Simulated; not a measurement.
Values are calculated unless marked as measured or tabulated.
Db1.125+, configuration [Rn] 5f14 6d(up 1.875, down 0) 7s2 (fractional occupations, a model configuration).

Level of theory: scalar-relativistic Kohn-Sham, PBE, spin-polarised, spherical densities, finite nucleus; Fermi nuclear charge, rms radius 5.96 fm (estimated from 0.836 A^(1/3) + 0.57 fm) (a radial shooting solver on a logarithmic mesh with Libxc functionals).

Energy parts (eV):
total: -1073433.39
kinetic: 1351043.37
electron-nucleus: -2797543.65
Hartree: 389475.97
exchange-correlation: -16409.07

Orbitals (lengths in bohr, moments of r in powers of bohr; <r^-3> diverges for s and p1/2; r(max) is where P^2 peaks; r(90%) holds 90 % of the orbital's charge):
orbital   occ.  eigenvalue (eV)   <1/r>  r(90%)    r(max)  <r^-3>
1s up        1        -161638.6   159.7  0.0208  0.006214       -
1s down      1        -161638.6   159.7  0.0208  0.006214       -
2s up        1        -31909.18   37.73  0.0730   0.03880       -
2s down      1        -31909.14   37.73  0.0730   0.03880       -
2p up        3        -25012.85   28.72  0.0743   0.03476   85360
2p down      3        -25012.82   28.72  0.0743   0.03476   85360
3s up        1        -8394.398   13.66   0.177    0.1112       -
3s down      1        -8394.391   13.66   0.177    0.1112       -
3p up        3        -6534.036   11.20   0.192    0.1176   21840
3p down      3        -6534.029   11.20   0.192    0.1176   21840
3d up        5        -5243.469   10.19   0.181   0.09689    2102
3d down      5        -5243.449   10.19   0.181   0.09689    2102
4s up        1        -2308.909   5.990   0.368    0.2463       -
4s down      1        -2308.884   5.990   0.368    0.2463       -
4p up        3        -1704.931   5.039   0.408    0.2703    6148
4p down      3        -1704.907   5.039   0.408    0.2703    6148
4d up        5        -1213.021   4.531   0.431    0.2727   552.6
4d down      5        -1212.993   4.531   0.431    0.2727   552.6
4f up        7        -732.0145   4.187   0.428    0.2316   128.8
4f down      7        -731.9892   4.187   0.428    0.2316   128.8
5s up        1        -560.7393   2.803   0.725    0.4962       -
5s down      1        -560.6761   2.803   0.725    0.4962       -
5p up        3        -364.0520   2.345   0.836    0.5605    1656
5p down      3        -364.0015   2.345   0.836    0.5605    1656
5d up        5        -191.2709   1.982   0.977    0.6209   127.3
5d down      5        -191.2234   1.982   0.976    0.6209   127.3
5f up        7         -33.5889   1.464    1.40    0.7218   17.98
5f down      7         -33.3866   1.469    1.39    0.7215   18.10
6s up        1         -93.9798   1.207    1.57     1.022       -
6s down      1         -93.5940   1.211    1.57     1.021       -
6p up        3         -47.1441  0.9199    2.03     1.250   265.5
6p down      3         -46.3429  0.9257    2.02     1.245   270.0
6d up    1.875         -12.2136  0.5662    3.45     1.780   8.939
6d down      0         -11.0821  0.5624    3.53     1.771   8.901
7s up        1         -14.7603  0.4400    4.11     2.519       -
7s down      1         -13.7558  0.4317    4.20     2.540       -

The highest occupied level is 6d up at -12.214 eV. The electron density at the nucleus is 2.137e+07 e/bohr^3 (large components only).

Time and hardware: the run behind this took 0.41 s of wall time on one thread (processor not recorded).
